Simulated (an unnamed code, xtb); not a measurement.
System: BF (charge +1, doublet). SMILES: [F+][B]

Atoms: B1, F2. Bonds: B1-F2.

Optimised bond lengths (Å) and angles (degrees) at several levels: GFN-FF with xtb; GFN2-xTB with xtb; PBE/def2-TZVP with the unnamed code; r2SCAN/def2-TZVP with the unnamed code; B3LYP-D3(BJ)/def2-TZVP with the unnamed code; PBE0/def2-TZVP with the unnamed code; wB97X-V/def2-TZVP with the unnamed code.

```
coordinate  GFN-FF  GFN2-xTB  PBE/def2-TZVP  r2SCAN/def2-TZVP  B3LYP-D3(BJ)/def2-TZVP  PBE0/def2-TZVP  wB97X-V/def2-TZVP
----------  ------  --------  -------------  ----------------  ----------------------  --------------  -----------------
B1-F2        1.366     1.198          1.225        (withheld)                   1.215           1.212              1.218
```

Question: Fill in the missing entries.

Answer: 
- B1-F2, r2SCAN/def2-TZVP: 1.217
